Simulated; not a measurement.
Someone proposes this structure and relaxes it. WOF4, start shape: pentagonal planar.

```xyz
6

W      0.0071    -0.0217     0.0000
F      2.1821    -0.0217     0.0000
F      0.6792     2.0468     0.0000
F     -1.7526     1.2567     0.0000
F     -1.7526    -1.3002     0.0000
O      0.6368    -1.9599     0.0000
```
Charge 0, spin multiplicity 1.

Task: What does the optimisation end at, by PBE0/def2-TZVP with def2 ECPs, restricted?

Result: After 7 energy evaluations the energy has fallen by 4.68 eV and the intended bonds are there, in a shape that is pentagonal planar. The end point (C2v): saddle of order 2, 377i, 288i cm⁻¹. The lowest imaginary mode moves mainly O6, F2, F5. The symmetry of the start probably held the run here.
Pushed off the saddle, the structure relaxes by a further 7.24 eV and now the bonds are those of the previous point, in a shape that is square pyramidal, O at the apex (now against before: F–W 1.85 against 1.91/1.94 Å; sorted bond angles differing by up to 52°). The end point (C4v): minimum.

Final geometry:
```xyz
6

W      0.0085    -0.0261    -0.0467
F      1.4127    -0.2656     1.1303
F      0.8130     1.5793    -0.4825
F     -1.5862     0.7997    -0.4823
F     -0.9865    -1.0456     1.1301
O      0.3386    -1.0416    -1.3316
```

Spin–orbit coupling is left out, which matters for heavy atoms. Bonds are judged by distance (1.2 times the sum of covalent radii, 1.32 for bridging hydrogen, 1.5 where pieces are held stiffly; atoms across a flat four-ring of two O, N, S or halogen bridges, and doubly bridged s-block atoms, are not joined).
